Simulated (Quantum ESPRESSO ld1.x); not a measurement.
The run below uses ld1.x (Quantum ESPRESSO 7.5).

```
 &input
    zed=101.0,
    iswitch=1,
    rel=2,
    dft='SL1-NOC',
    config='[Rn] 5f13',
    rel_dist='energy',
    verbosity='high',
    lsmall=.true.,
    prefix='ld1',
    max_out_wfc=37,
    file_charge='ld1.rho',
 /
```

It prints:

```
     Program LD1 v.7.5 starts

     --------------------------- All-electron run ----------------------------

     dirac relativistic calculation

     atomic number is101.00
     dft =SL1-NOC   lsd =0 sic =0 latt =0  beta=0.20 tr2=1.0E-14
     Exchange-correlation= SL1-NOC
                           (   2   0   0   0   0   0   0)
     mesh =2153 r(mesh) =  99.57185 a.u. xmin = -8.00 dx = 0.00800
     1 Ry =  13.60569312 eV, c = 137.03599908

     n l j   nl                  e(Ry)          e(Ha)          e(eV)
     Spin orbit split results
     1 0 0.5 1S 1( 2.00)  -10789.012247665   -5394.506123833-146791.9897420
     2 0 0.5 2S 1( 2.00)   -2097.886614103   -1048.943307052 -28543.2014783
     2 1 0.5 2P 1( 2.00)   -2030.297486038   -1015.148743019 -27623.6045434
     2 1 1.5 2P 1( 4.00)   -1572.658314661    -786.329157331 -21397.1064166
     3 0 0.5 3S 1( 2.00)    -547.528993108    -273.764496554  -7449.5114562
     3 1 0.5 3P 1( 2.00)    -516.583029340    -258.291514670  -7028.4701697
     3 1 1.5 3P 1( 4.00)    -408.244540844    -204.122270422  -5554.4499419
     4 0 0.5 4S 1( 2.00)    -148.400043720     -74.200021860  -2019.0854543
     4 1 0.5 4P 1( 2.00)    -133.995403012     -66.997701506  -1823.1003333
     4 1 1.5 4P 1( 4.00)    -104.288865265     -52.144432632  -1418.9222969
     3 2 1.5 3D 1( 4.00)    -361.063559982    -180.531779991  -4912.5199950
     3 2 2.5 3D 1( 6.00)    -340.378386744    -170.189193372  -4631.0838757
     5 0 0.5 5S 1( 2.00)     -35.378170786     -17.689085393   -481.3445350
     5 1 0.5 5P 1( 2.00)     -29.369762402     -14.684881201   -399.5959743
     5 1 1.5 5P 1( 4.00)     -21.557974323     -10.778987162   -293.3111830
     4 2 1.5 4D 1( 4.00)     -81.972235152     -40.986117576  -1115.2890761
     4 2 2.5 4D 1( 6.00)     -76.709544681     -38.354772341  -1043.6865245
     6 0 0.5 6S 1( 2.00)      -6.078175403      -3.039087702    -82.6977893
     5 2 1.5 5D 1( 4.00)     -12.856667358      -6.428333679   -174.9238707
     5 2 2.5 5D 1( 6.00)     -11.699741781      -5.849870891   -159.1830963
     4 3 2.5 4F 1( 6.00)     -47.197775366     -23.598887683   -642.1584477
     4 3 3.5 4F 1( 8.00)     -45.712358745     -22.856179372   -621.9483250
     6 1 0.5 6P 1( 2.00)      -4.261340693      -2.130670346    -57.9784938
     6 1 1.5 6P 1( 4.00)      -3.027700703      -1.513850352    -41.1939666
     5 3 2.5 5F 1( 6.00)      -2.070980901      -1.035490451    -28.1771306
     5 3 3.5 5F 1( 7.00)      -1.896820547      -0.948410273    -25.8075583
     Averaged results
     1 0     1S 1( 2.00)  -10789.012247665   -5394.506123833-146791.9897420
     2 0     2S 1( 2.00)   -2097.886614103   -1048.943307052 -28543.2014783
     2 1     2P 1( 6.00)   -1725.204705120    -862.602352560 -23472.6057922
     3 0     3S 1( 2.00)    -547.528993108    -273.764496554  -7449.5114562
     3 1     3P 1( 6.00)    -444.357370342    -222.178685171  -6045.7900178
     4 0     4S 1( 2.00)    -148.400043720     -74.200021860  -2019.0854543
     4 1     4P 1( 6.00)    -114.191044514     -57.095522257  -1553.6483090
     3 2     3D 1(10.00)    -348.652456039    -174.326228020  -4743.6583234
     5 0     5S 1( 2.00)     -35.378170786     -17.689085393   -481.3445350
     5 1     5P 1( 6.00)     -24.161903683     -12.080951841   -328.7394468
     4 2     4D 1(10.00)     -78.814620870     -39.407310435  -1072.3275452
     6 0     6S 1( 2.00)      -6.078175403      -3.039087702    -82.6977893
     5 2     5D 1(10.00)     -12.162512012      -6.081256006   -165.4794060
     4 3     4F 1(14.00)     -46.348965868     -23.174482934   -630.6098062
     6 1     6P 1( 6.00)      -3.438914033      -1.719457017    -46.7888090
     5 3     5F 1(13.00)      -1.971460699      -0.985730349    -26.8230893

     final scf error:  2.0E-15 reached in  26 iterations

     Etot =  -72203.956376 Ry,  -36101.978188 Ha, -982384.872717 eV

     Ekin =   94405.255258 Ry,   47202.627629 Ha, 1284448.932244 eV
     Encl = -191529.087278 Ry,  -95764.543639 Ha,-2605885.985635 eV
     Eh   =   26564.631004 Ry,   13282.315502 Ha,  361430.217368 eV
     Exc  =   -1644.755360 Ry,    -822.377680 Ha,  -22378.036694 eV

     normalization and overlap integrals

     s(1S/1S) =  1.000000  <r> =   0.0118  <r2> =    0.0002  r(max) =   0.0067
     LC norm =  0.83974011 + SC norm =  0.16025989 =  1.00000000
     s(1S/2S) = -0.000000
     s(1S/3S) = -0.000000
     s(1S/4S) = -0.000000
     s(1S/5S) = -0.000000
     s(1S/6S) = -0.000000
     s(2S/2S) =  1.000000  <r> =   0.0484  <r2> =    0.0029  r(max) =   0.0415
     LC norm =  0.96141207 + SC norm =  0.03858793 =  1.00000000
     s(2S/3S) = -0.000000
     s(2S/4S) = -0.000000
     s(2S/5S) =  0.000000
     s(2S/6S) = -0.000000
     s(2P/2P) =  1.000000  <r> =   0.0386  <r2> =    0.0019  r(max) =   0.0294
     LC norm =  0.96125739 + SC norm =  0.03874261 =  1.00000000
     s(2P/3P) =  0.000000
     s(2P/4P) =  0.000000
     s(2P/5P) =  0.000000
     s(2P/6P) =  0.000000
     s(2P/2P) =  1.000000  <r> =   0.0502  <r2> =    0.0031  r(max) =   0.0389
     LC norm =  0.96869759 + SC norm =  0.03130241 =  1.00000000
     s(2P/3P) =  0.000000
     s(2P/4P) =  0.000000
     s(2P/5P) =  0.000000
     s(2P/6P) =  0.000000
     s(3S/3S) =  1.000000  <r> =   0.1267  <r2> =    0.0185  r(max) =   0.1182
     LC norm =  0.98655986 + SC norm =  0.01344014 =  1.00000000
     s(3S/4S) =  0.000000
     s(3S/5S) =  0.000000
     s(3S/6S) =  0.000000
     s(3P/3P) =  1.000000  <r> =   0.1183  <r2> =    0.0165  r(max) =   0.1091
     LC norm =  0.98659563 + SC norm =  0.01340437 =  1.00000000
     s(3P/4P) =  0.000000
     s(3P/5P) =  0.000000
     s(3P/6P) =  0.000000
     s(3P/3P) =  1.000000  <r> =   0.1389  <r2> =    0.0225  r(max) =   0.1281
     LC norm =  0.98880568 + SC norm =  0.01119432 =  1.00000000
     s(3P/4P) =  0.000000
     s(3P/5P) =  0.000000
     s(3P/6P) =  0.000000
     s(4S/4S) =  1.000000  <r> =   0.2727  <r2> =    0.0841  r(max) =   0.2610
     LC norm =  0.99492304 + SC norm =  0.00507696 =  1.00000000
     s(4S/5S) =  0.000000
     s(4S/6S) =  0.000000
     s(4P/4P) =  1.000000  <r> =   0.2694  <r2> =    0.0828  r(max) =   0.2569
     LC norm =  0.99502727 + SC norm =  0.00497273 =  1.00000000
     s(4P/5P) =  0.000000
     s(4P/6P) =  0.000000
     s(4P/4P) =  1.000000  <r> =   0.3084  <r2> =    0.1080  r(max) =   0.2943
     LC norm =  0.99587763 + SC norm =  0.00412237 =  1.00000000
     s(4P/5P) =  0.000000
     s(4P/6P) =  0.000000
     s(3D/3D) =  1.000000  <r> =   0.1190  <r2> =    0.0166  r(max) =   0.0984
     LC norm =  0.98889625 + SC norm =  0.01110375 =  1.00000000
     s(3D/4D) =  0.000000
     s(3D/5D) =  0.000000
     s(3D/3D) =  1.000000  <r> =   0.1249  <r2> =    0.0182  r(max) =   0.1032
     LC norm =  0.98941042 + SC norm =  0.01058958 =  1.00000000
     s(3D/4D) =  0.000000
     s(3D/5D) = -0.000000
     s(5S/5S) =  1.000000  <r> =   0.5517  <r2> =    0.3406  r(max) =   0.5320
     LC norm =  0.99821094 + SC norm =  0.00178906 =  1.00000000
     s(5S/6S) =  0.000000
     s(5P/5P) =  1.000000  <r> =   0.5673  <r2> =    0.3617  r(max) =   0.5406
     LC norm =  0.99831859 + SC norm =  0.00168141 =  1.00000000
     s(5P/6P) =  0.000000
     s(5P/5P) =  1.000000  <r> =   0.6490  <r2> =    0.4731  r(max) =   0.6144
     LC norm =  0.99864995 + SC norm =  0.00135005 =  1.00000000
     s(5P/6P) =  0.000000
     s(4D/4D) =  1.000000  <r> =   0.3013  <r2> =    0.1045  r(max) =   0.2805
     LC norm =  0.99609097 + SC norm =  0.00390903 =  1.00000000
     s(4D/5D) =  0.000000
     s(4D/4D) =  1.000000  <r> =   0.3123  <r2> =    0.1121  r(max) =   0.2896
     LC norm =  0.99628411 + SC norm =  0.00371589 =  1.00000000
     s(4D/5D) = -0.000000
     s(6S/6S) =  1.000000  <r> =   1.2109  <r2> =    1.6390  r(max) =   1.1106
     LC norm =  0.99956340 + SC norm =  0.00043660 =  1.00000000
     s(5D/5D) =  1.000000  <r> =   0.7057  <r2> =    0.5658  r(max) =   0.6498
     LC norm =  0.99887209 + SC norm =  0.00112791 =  1.00000000
     s(5D/5D) =  1.000000  <r> =   0.7334  <r2> =    0.6111  r(max) =   0.6709
     LC norm =  0.99894474 + SC norm =  0.00105526 =  1.00000000
     s(4F/4F) =  1.000000  <r> =   0.2938  <r2> =    0.1002  r(max) =   0.2410
     LC norm =  0.99662171 + SC norm =  0.00337829 =  1.00000000
     s(4F/5F) =  0.000000
     s(4F/4F) =  1.000000  <r> =   0.2991  <r2> =    0.1036  r(max) =   0.2468
     LC norm =  0.99670187 + SC norm =  0.00329813 =  1.00000000
     s(4F/5F) = -0.000000
     s(6P/6P) =  1.000000  <r> =   1.3406  <r2> =    2.0210  r(max) =   1.1935
     LC norm =  0.99964770 + SC norm =  0.00035230 =  1.00000000
     s(6P/6P) =  1.000000  <r> =   1.6024  <r2> =    2.8880  r(max) =   1.4118
     LC norm =  0.99975717 + SC norm =  0.00024283 =  1.00000000
     s(5F/5F) =  1.000000  <r> =   1.0067  <r2> =    1.2279  r(max) =   0.7810
     LC norm =  0.99940473 + SC norm =  0.00059527 =  1.00000000
     s(5F/5F) =  1.000000  <r> =   1.0396  <r2> =    1.3151  r(max) =   0.8000
     LC norm =  0.99943569 + SC norm =  0.00056431 =  1.00000000

     LC charge = 98.03876036 + SC charge =  0.96123964 = 99.00000000

     ------------------------ End of All-electron run ------------------------
```

Run on one thread of a shared host, so times are rough (Intel(R) Xeon(R) Processor @ 2.60GHz): 0.55 s of CPU time, 1.7 s wall, 26 iterations on 2153 mesh points.
